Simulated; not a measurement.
Lv, 116 electrons, occupied as [Rn] 5f14 6d10 7s2 7p4 (a chosen configuration; the ground configuration is not known). All-electron calculation, scalar-relativistic Kohn-Sham, PBE, spin-polarised, spherical densities, finite nucleus; open shells are filled with parallel spins first (spin-orbit coupling, left out, can overturn this in heavy ions); Fermi nuclear charge, rms radius 6.12 fm (estimated from 0.836 A^(1/3) + 0.57 fm); hard spherical wall at 4 bohr. Program: a radial shooting solver on a logarithmic mesh with Libxc functionals.

Normalised radial functions P(r) = r R(r), r in bohr:

| r | 6d down |
|---|---|
| 0.0007726 | 0.0000 |
| 0.001039 | 0.0000 |
| 0.001385 | 0.0001 |
| 0.001848 | 0.0002 |
| 0.002465 | 0.0004 |
| 0.003314 | 0.0009 |
| 0.00442 | 0.0018 |
| 0.005895 | 0.0037 |
| 0.007862 | 0.0075 |
| 0.01049 | 0.0149 |
| 0.0141 | 0.0293 |
| 0.0188 | 0.0544 |
| 0.02508 | 0.0955 |
| 0.03345 | 0.1542 |
| 0.04497 | 0.2228 |
| 0.05998 | 0.2639 |
| 0.08 | 0.2212 |
| 0.1067 | 0.0477 |
| 0.1423 | -0.2094 |
| 0.1913 | -0.3539 |
| 0.2552 | -0.1599 |
| 0.3404 | 0.2817 |
| 0.454 | 0.5136 |
| 0.6104 | 0.1628 |
| 0.8141 | -0.5065 |
| 1.086 | -0.9448 |
| 1.448 | -0.9084 |
| 1.931 | -0.5899 |
| 2.597 | -0.2672 |
| 3.464 | -0.0699 |

6d down: eigenvalue -18.530 eV, 3 radial nodes at r = 0.113, 0.285, 0.657 bohr, <r> = 1.41 bohr, 90 % of the charge inside 2.08 bohr.

Cost: the run behind this took 0.46 s (wall time) on one thread (processor not recorded).
